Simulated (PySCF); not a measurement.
H₃N, charge +1, doublet, geometry from GFN2-xTB (a state made from the parent by changing its charge; the spin is typed, not shown lowest); PBE0/cc-pVDZ, ddCOSMO(dichloromethane) in PySCF.

The PySCF input:
```python
from pyscf import gto, scf, dft, solvent

mol = gto.Mole()
mol.atom = '''
    N     0.000000   -0.000000    0.000000
    H     0.015026    1.027722   -0.019448
    H     0.882651   -0.526736    0.017100
    H    -0.897677   -0.500986    0.002349
'''
mol.basis = 'cc-pvdz'
mol.charge = 1
mol.spin = 1
mol.verbose = 4
mol.build()

mf = dft.UKS(mol)
mf.xc = 'pbe0'
mf = mf.ddCOSMO()
mf.with_solvent.eps = 8.93
mf.kernel()
```

What the program printed (banner, timings and long lists left out):

```
PySCF version 2.14.0

[INPUT] verbose = 4
[INPUT] num. atoms = 4
[INPUT] num. electrons = 9
[INPUT] charge = 1
[INPUT] spin (= nelec alpha-beta = 2S) = 1
[INPUT] symmetry False subgroup None
[INPUT] Mole.unit = angstrom
[INPUT] Symbol           X                Y                Z      unit          X                Y                Z       unit  Magmom
[INPUT]  1 N      0.000000000000   0.000000000000   0.000000000000 AA    0.000000000000   0.000000000000   0.000000000000 Bohr   0.0
[INPUT]  2 H      0.015026000000   1.027722000000  -0.019448000000 AA    0.028395024748   1.942113112190  -0.036751393671 Bohr   0.0
[INPUT]  3 H      0.882651000000  -0.526736000000   0.017100000000 AA    1.667968653573  -0.995386779949   0.032314316730 Bohr   0.0
[INPUT]  4 H     -0.897677000000  -0.500986000000   0.002349000000 AA   -1.696363678321  -0.946726332241   0.004438966667 Bohr   0.0

nuclear repulsion = 11.7014583672866
number of shells = 14
number of NR pGTOs = 47
number of NR cGTOs = 29
basis = cc-pvdz
ecp = {}

******** <class 'pyscf.solvent._attach_solvent.ddCOSMOUKS'> ********
method = ddCOSMOUKS
initial guess = minao
damping factor = 0
level_shift factor = 0
DIIS = <class 'pyscf.scf.diis.CDIIS'>
diis_start_cycle = 1
diis_space = 8
diis_damp = 0
SCF conv_tol = 1e-09
SCF conv_tol_grad = None
SCF max_cycles = 50
direct_scf = True
direct_scf_tol = 1e-13
number electrons alpha = 5  beta = 4
XC library pyscf.dft.libxc version 7.1.2
    S. Lehtola, C. Steigemann, M. J. T. Oliveira, and M. A. L. Marques,  SoftwareX 7, 1–5 (2018)
XC functionals = pbe0
    C. Adamo and V. Barone,  J. Chem. Phys. 110, 6158 (1999)
    M. Ernzerhof and G. E. Scuseria,  J. Chem. Phys. 110, 5029 (1999)
radial grids:
    Treutler-Ahlrichs [JCP 102, 346 (1995); DOI:10.1063/1.469408] (M4) radial grids

becke partition: Becke, JCP 88, 2547 (1988); DOI:10.1063/1.454033
pruning grids: <function nwchem_prune>
grids dens level: 3
symmetrized grids: False
atomic radii adjust function: <function treutler_atomic_radii_adjust>
small_rho_cutoff = 0
******** <class 'pyscf.solvent.ddcosmo.ddCOSMO'> ********
lebedev_order = 17 (110 grids per sphere)
lmax = 6
eta = 0.1
eps = 8.93
frozen = False
equilibrium_solvation = False
radial grids:
    Treutler-Ahlrichs [JCP 102, 346 (1995); DOI:10.1063/1.469408] (M4) radial grids

becke partition: Becke, JCP 88, 2547 (1988); DOI:10.1063/1.454033
pruning grids: <function nwchem_prune>
grids dens level: 3
symmetrized grids: False
atomic radii adjust function: <function treutler_atomic_radii_adjust>
Set gradient conv threshold to 3.16228e-05
tot grids = 43328
tot grids = 43326
ddCOSMO E_diel = -2.02981207552435e-05
Solvent Energy = -2.02981207552435e-05
init E= -56.3462904535756

ddCOSMO E_diel = -0.1075930121101
Solvent Energy = -0.1075930121101
cycle= 1 E= -56.2127457638197  delta_E= 0.134  |g|= 0.179  |ddm|=  1.1
ddCOSMO E_diel = -0.106894291064903
Solvent Energy = -0.106894291064903
cycle= 2 E= -56.222081861046  delta_E= -0.00934  |g|= 0.156  |ddm|= 0.244
ddCOSMO E_diel = -0.107089364696362
Solvent Energy = -0.107089364696362
cycle= 3 E= -56.2324242821896  delta_E= -0.0103  |g|= 0.0118  |ddm|= 0.097
ddCOSMO E_diel = -0.107077594689367
Solvent Energy = -0.107077594689367
cycle= 4 E= -56.2325353913154  delta_E= -0.000111  |g|= 0.00285  |ddm|= 0.0124
ddCOSMO E_diel = -0.107077273876375
Solvent Energy = -0.107077273876375
cycle= 5 E= -56.2325465776836  delta_E= -1.12e-05  |g|= 0.000549  |ddm|= 0.00475
ddCOSMO E_diel = -0.10707753052404
Solvent Energy = -0.10707753052404
cycle= 6 E= -56.2325470343396  delta_E= -4.57e-07  |g|= 3.62e-05  |ddm|= 0.00109
ddCOSMO E_diel = -0.107077537427968
Solvent Energy = -0.107077537427968
cycle= 7 E= -56.232547036069  delta_E= -1.73e-09  |g|= 2.19e-06  |ddm|= 7.12e-05
ddCOSMO E_diel = -0.1070775356568
Solvent Energy = -0.1070775356568
cycle= 8 E= -56.2325470360731  delta_E= -4.05e-12  |g|= 4.5e-07  |ddm|= 3.62e-06
ddCOSMO E_diel = -0.10707753563593
Solvent Energy = -0.10707753563593
Extra cycle  E= -56.2325470360731  delta_E= 2.84e-14  |g|= 1.37e-07  |ddm|= 4.1e-07
converged SCF energy = -56.2325470360731  <S^2> = 0.75412447  2S+1 = 2.0041202
```
